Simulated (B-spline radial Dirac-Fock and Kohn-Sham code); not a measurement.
# Internal conversion coefficients of U at 26.9 keV

Z = 92 (uranium), transition energy 26.9 keV. These are calculated numbers from a B-spline atomic structure program; the model is a Dirac-Hartree-Slater potential of the neutral atom with a Latter tail (no hole, which puts coefficients of high multipoles low close above an edge), finite nucleus with surface currents. The K shell is not open to conversion at this energy. Subshells that would emit electrons below 1 keV are left out.

| subshell | electron energy (keV) | E1 | E2 | E3 | E5 | M4 |
| --- | --- | --- | --- | --- | --- | --- |
| L1 | 5.14 | 0.564 | 85.1 | 1980 | 68900 | 2.26e+06 |
| L2 | 5.95 | 1.04 | 2810 | 214000 | 3.14e+07 | 44700 |
| L3 | 9.73 | 1.36 | 2740 | 216000 | 6.80e+07 | 1.61e+08 |
| M1 | 21.35 | 0.155 | 23.3 | 1340 | 810000 | 3.94e+06 |
| M2 | 21.72 | 0.190 | 746 | 86700 | 1.23e+08 | 174000 |
| M3 | 22.60 | 0.262 | 760 | 76400 | 8.79e+07 | 8.46e+07 |
| M4 | 23.17 | 0.0764 | 12.1 | 10600 | 6.80e+08 | 992000 |
| M5 | 23.35 | 0.0925 | 8.03 | 18100 | 6.88e+08 | 2.20e+07 |
| total |  | 4.00 | 7730 | 698000 | 2.40e+09 | 3.21e+08 |

Q: For a pure E5 transition, what fraction of decays emits a photon?

A: 1/(1 + α) = 4.17e-10 with the total α = 2.40e+09; the total includes the outer subshells that are not listed.
